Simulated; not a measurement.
Consider the ligand exchange at the Sn–N bond: `C[N](C)[Sn]([F])([F])[F]` + NH₃ → `[NH2][Sn]([F])([F])[F]` + `CNC`.

Computed with an electronic-structure code on PBE0-D4/def2-TZVP structures; ΔE is electronic, products minus reactants. CBS: MP2 limit from def2 TZ/QZ plus the TZ coupled-cluster correction, frozen cores. This one scheme is used for every species. Functionals use def2-TZVPP. Elements past krypton have def2 core potentials. For Sn outer-core shells are correlated without core-valence functions, which leaves a few kJ/mol of doubt a bond. One conformer a species, not always the lowest.

| species | LDA (SPW92) energy (Eh) |
| --- | --- |
| `C[N](C)[Sn]([F])([F])[F]` | -645.24926 |
| NH₃ | -56.10113 |
| `[NH2][Sn]([F])([F])[F]` | -567.36445 |
| `CNC` | -133.98651 |

Q: Work out ΔE.

A: ΔE = (-567.36445) + (-133.98651) − (-645.24926) − (-56.10113) = -0.00057 Eh = -0.02 eV. CCSD(T)/CBS gives +0.04 eV.

Largest T1 diagnostic among the species: 0.014.

Leaving LDA and LC-ωPBE aside and taking each functional with its dispersion term where it has one, the values, not all of them listed here, spread over 0.07 eV, from B2PLYP to BLYP-D4. LDA lies +0.05 eV from PBE without D4. In def2-TZVPP, CCSD(T) changes the Hartree–Fock value by +0.16 eV (the triples alone add +0.03 eV) and MP2 changes it by +0.19 eV. The D4 term adds +0.09 eV with B3LYP and +0.05 eV with PBE0; it sums over pairs of atoms, weighted by their polarisabilities, and B3LYP, whose exchange is more repulsive, gets the larger term.

B3LYP here is the variant with VWN-RPA as its local correlation; programs differ in this.

Wall-clock times of runs on species here (4 to 13 atoms): BLYP-D4/def2-TZVPP single point (4 runs), 0.46 to 9 s each on 2 to 4 threads, plus one NVIDIA H100 GPU for one of the runs; PBE0-D4/def2-TZVP vibrational analysis (4 runs), 7.5 s to 1.9 min each on 2 to 4 threads, plus one NVIDIA H100 GPU for one of the runs. They ran on AMD EPYC 7R13 or Arm Neoverse V2 (where recorded). Some hosts and some GPUs were shared, and the program was a development build.
